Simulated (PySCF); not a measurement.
CH5AlS2. Atoms are numbered in the order given.

```xyz
9

Al     0.3601    -0.0655    -0.0246
C      2.2565    -0.4582    -0.1608
H      2.4105    -1.5373    -0.3294
H      2.7952    -0.1905     0.7617
H      2.7251     0.0760    -1.0021
S     -0.6294    -0.1848     1.9285
H     -1.8666     0.1232     1.4828
S     -0.7656     0.4680    -1.8290
H     -1.9634     0.5979    -1.2188
```
Charge 0, spin multiplicity 1.

Coordinates come from a PBE0-D3(BJ)/def2-SVP optimisation. The values are those of a single conformer.

The numbers are results of PBE0/def2-TZVP in PySCF, not measurements.

ESP charges are fitted to the potential on shells at 1.4 to 2.0 van der Waals radii. Atomic charges (e):

```tsv
atom	ESP fit	meta-Löwdin	Löwdin	Mulliken	IAO
Al1	0.44	[?]	-0.43	0.52	0.85
C2	-0.10	-0.66	-0.50	-0.61	-0.82
H3	0.02	[?]	0.15	0.15	0.17
H4	0.03	[?]	0.14	0.15	0.16
H5	0.03	[?]	0.14	0.15	0.16
S6	-0.38	[?]	0.18	-0.34	-0.37
H7	0.17	0.11	0.07	0.16	0.11
S8	-0.39	[?]	0.18	-0.34	-0.37
H9	0.17	0.11	0.07	0.16	0.11
```

What belongs in the gaps? (An estimate is asked for; the answer gives what the named calculation found.)


- Al1, meta-Löwdin: 0.71
- H3, meta-Löwdin: 0.14
- H4, meta-Löwdin: 0.14
- H5, meta-Löwdin: 0.14
- S6, meta-Löwdin: -0.35
- S8, meta-Löwdin: -0.35
